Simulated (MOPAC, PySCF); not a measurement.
C10H7BS, SMILES `Bc1cc(C#C)c2sccc2c1`, neutral singlet in the gas phase. 

Cartesian coordinates (Å):
```xyz
19

B      3.2436    -0.2599     0.3290
C      1.7239    -0.1399     0.1246
C      1.1071     1.1287    -0.0093
C     -0.2664     1.2755    -0.1955
C     -0.8832     2.5543    -0.3298
C     -1.4337     3.6290    -0.4468
C     -1.0425     0.0965    -0.2480
S     -2.7537     0.0065    -0.4686
C     -2.7080    -1.7275    -0.3903
C     -1.4576    -2.2256    -0.2056
C     -0.4637    -1.1897    -0.1185
C      0.9206    -1.2888     0.0672
H      3.9358     0.7309     0.3785
H      3.7548    -1.3510     0.4416
H      1.7248     2.0282     0.0343
H     -1.9145     4.5843    -0.5498
H     -3.6378    -2.2873    -0.4888
H     -1.2323    -3.2900    -0.1317
H      1.3829    -2.2743     0.1689
```
Charge 0, spin multiplicity 1.

All levels are single points at this geometry (PBE0-D3(BJ)/def2-SVP); Pople sets use spherical d functions. Orbital energies aren't observables, and empty levels follow the basis.

```tsv
level	HOMO (eV)	LUMO (eV)	gap (eV)	dipole (D)	vertical IE, Delta-SCF (eV)
PBE-D3(BJ)/def2-TZVP in PySCF	-5.72	-2.93	2.80	2.35	7.94
PBE0-D3(BJ)/def2-TZVP in PySCF	-6.58	-2.10	4.47	2.06	8.08
B3LYP/3-21G in PySCF	-6.25	-2.00	4.26	1.95	–
B3LYP/6-311+G** in PySCF	-6.41	-2.27	4.15	2.03	–
B3LYP/LANL2DZ in PySCF	-6.38	-2.15	4.22	1.95	–
M06-2X/6-31G* in PySCF	-7.32	-0.97	6.35	1.71	–
PBE/6-31G* in PySCF	-5.45	-2.61	2.84	2.24	7.73
SVWN5/6-31G* in PySCF	-5.62	-2.84	2.78	2.33	7.93
HF/6-31G* in PySCF	-8.08	1.72	9.80	1.50	–
HF/STO-3G in PySCF	-6.13	5.07	11.20	1.54	–
AM1 in MOPAC	-8.53	-0.42	8.11	0.83	–
PM3 in MOPAC	-8.87	-1.04	7.83	1.33	–
PM7 in MOPAC	-8.56	-1.15	7.41	0.75	–
```
